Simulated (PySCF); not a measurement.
Several orderings of computed values.

Each SMILES stands for a single optimised conformer of the isolated species, non-relativistic unless stated; the electronic structure was computed with PySCF and density fitting.

The conformers computed, where there is a choice (atom-mapped SMILES and torsion angles):
- `[CH2:1]=[CH:2][c:3]1[p-:4][cH:5][cH:6][c:7]1[CH3:8]`: C1–C2–C3–P4 -3°
- `[CH2:1]=[C:2]([Cl:3])[C@@H:4]1[O:5][C@H:6]([CH3:7])[C:8]1[OH:9]`: C1–C2–C4–O5 -5°, H–O9–C8–C6 162°
- `[CH2:1]=[CH:2][c:3]1[cH:4][cH:5][cH:6][c:7]([SH+:8])[cH:9]1`: C1–C2–C3–C4 4°, H–S8–C7–C6 180°
- `[CH3:1][O:2][CH2:3]/[C:4]=[CH:5]\[CH2:6][OH:7]`: C1–O2–C3–C4 180°, O2–C3–C4–C5 30°, C4–C5–C6–O7 20°, H–O7–C6–C5 -50°
- `[CH2:1][O:2][C:3]1([CH2:4][OH:5])[CH2:6][CH2:7]1`: C1–O2–C3–C4 -77°, O2–C3–C4–O5 -66°, H–O5–C4–C3 49°
- `[CH3:1]/[C:2](=[CH:3]/[F:4])[CH2:5][CH2:6][NH:7]`: C1–C2–C5–C6 -63°, C2–C5–C6–N7 65°, H–N7–C6–C5 60°
- `[CH3:1][O:2][C+:3]1[CH:4][O:5][CH:6]=[CH:7][O:8]1`: C1–O2–C3–C4 180°

(1) Rank by smallest rotational constant, lowest first (GFN2-xTB).
A. `C=Cc1[p-]ccc1C`
B. `C=Cc1cccc([SH+])c1` [radical]
C. `COC/[C]=C\CO` [radical]
D. `C=C(Cl)[C@@H]1O[C@H](C)[C]1O` [radical]

(2) Rank by isotropic g value, lowest first (unrestricted B3LYP/pcH-1, mean-field spin–orbit at GFN2-xTB geometries).
A. `C/C(=C/F)CC[NH]` [radical]
B. `c1c(cccc1[SH+])C=C` [radical]
C. `C1CC1(O[CH2])CO` [radical]
D. `C1=CO[CH][C+](OC)O1` [radical]
E. `COC/[C]=C\CO` [radical]
F. `C=C(Cl)[C@@H]1O[C@H](C)[C]1O` [radical]

Results:

(1) B (0.660 GHz), D (0.782 GHz), A (1.034 GHz), C (1.354 GHz).

(2) E (2.00220), F (2.00318), C (2.00340), A (2.00420), D (2.00436), B (2.00570).

Run times: 7 timed runs behind this (inputs of 14 to 17 atoms) took 28 s to 2.2 min of wall time each (median 61 s), on one thread of Arm Neoverse V1 or Arm Neoverse V2. The hosts were shared with other jobs.
